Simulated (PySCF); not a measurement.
C₃H₇O (SMILES C[CH-]OC), charge -1, singlet, geometry from GFN2-xTB (in this run its highest filled SCF level lies above zero, so its values depend strongly on the basis, on diffuse functions most of all); PySCF with TPSS/6-31G.

This input is right and runs as meant.

The PySCF input:
```python
from pyscf import gto, scf, dft

mol = gto.Mole()
mol.atom = '''
    O     0.275249   -0.584207   -0.623035
    C     0.094019    0.903338   -0.294032
    C     1.024605   -1.203596    0.342290
    C    -1.279346    1.022850    0.395882
    H    -0.065096    1.311894   -1.335595
    H     1.248775   -2.231603    0.010340
    H     1.982234   -0.682047    0.532920
    H     0.501825   -1.276230    1.317668
    H    -2.141258    0.558954   -0.131568
    H    -1.248100    0.571009    1.396632
    H    -1.516041    2.086133    0.529044
'''
mol.basis = '6-31g'
mol.charge = -1
mol.spin = 0
mol.verbose = 4
mol.build()

mf = dft.RKS(mol)
mf.xc = 'tpss'
mf.kernel()
```

It converges to -193.61450 Eh.

Edit:
```diff
 mf.xc = 'tpss'
+mf.disp = 'd3-bj'
 mf.kernel()
```

What does the program do after this edit?

The dispersion key is misspelt. The program stops before any SCF cycle: `ValueError: Unknown dispersion version d3-bj.`.

Edit:
```diff
 mol.atom = '''
-    O     0.275249   -0.584207   -0.623035
-    C     0.094019    0.903338   -0.294032
-    C     1.024605   -1.203596    0.342290
-    C    -1.279346    1.022850    0.395882
-    H    -0.065096    1.311894   -1.335595
-    H     1.248775   -2.231603    0.010340
-    H     1.982234   -0.682047    0.532920
-    H     0.501825   -1.276230    1.317668
-    H    -2.141258    0.558954   -0.131568
-    H    -1.248100    0.571009    1.396632
-    H    -1.516041    2.086133    0.529044
+O     0.27524919   -0.58420743   -0.62303532
+C     0.09401883    0.90333784   -0.29403238
+C     1.02460482   -1.20359562    0.34229042
+C    -1.27934567    1.02284955    0.39588235
+H    -0.06509560    1.31189351   -1.33559503
+H     1.24877528   -2.23160334    0.01033964
+H     1.98223373   -0.68204747    0.53292018
+H     0.50182452   -1.27623020    1.31766778
+H    -2.14125770    0.55895431   -0.13156786
+Hh    -1.24810032    0.57100939    1.39663175
+H    -1.51604143    2.08613261    0.52904382
 '''
```

Predict the outcome of the edited job.

The element symbol of atom 10 was typed as Hh. The program stops before any SCF cycle: `RuntimeError: Unsupported atom symbol HH`.

Edit:
```diff
 mol.basis = '6-31g'
-mol.charge = -1
 mol.spin = 0
```

What happens when this is run?

The charge was left out. The program stops before any SCF cycle: `RuntimeError: Electron number 33 and spin 0 are not consistent`.

Edit:
```diff
 mol.atom = '''
-    O     0.275249   -0.584207   -0.623035
-    C     0.094019    0.903338   -0.294032
-    C     1.024605   -1.203596    0.342290
-    C    -1.279346    1.022850    0.395882
-    H    -0.065096    1.311894   -1.335595
-    H     1.248775   -2.231603    0.010340
-    H     1.982234   -0.682047    0.532920
-    H     0.501825   -1.276230    1.317668
-    H    -2.141258    0.558954   -0.131568
-    H    -1.248100    0.571009    1.396632
-    H    -1.516041    2.086133    0.529044
+O     0.27524919   -0.58420743   -0.62303532
+C     0.09401883    0.90333784   -0.29403238
+C     1.02460482   -1.20359562    0.34229042
+C    -1.27934567    1.02284955    0.39588235
+H    -0.06509560    1.31189351   -1.33559503
+H     1.24877528   -2.23160334    0.01033964
+H     1.98223373   -0.68204747    0.53292018
+H     0.50182452   -1.27623020    1.31766778
+H    -2.14125770    0.55895431   -0.13156786
+H    -1.24810032    0.57100939
+H    -1.51604143    2.08613261    0.52904382
 '''
```

What does the program do after this edit?

The z coordinate of atom 10 was lost. The program stops before any SCF cycle: `ValueError: Coordinates error in H    -1.24810032    0.57100939`.
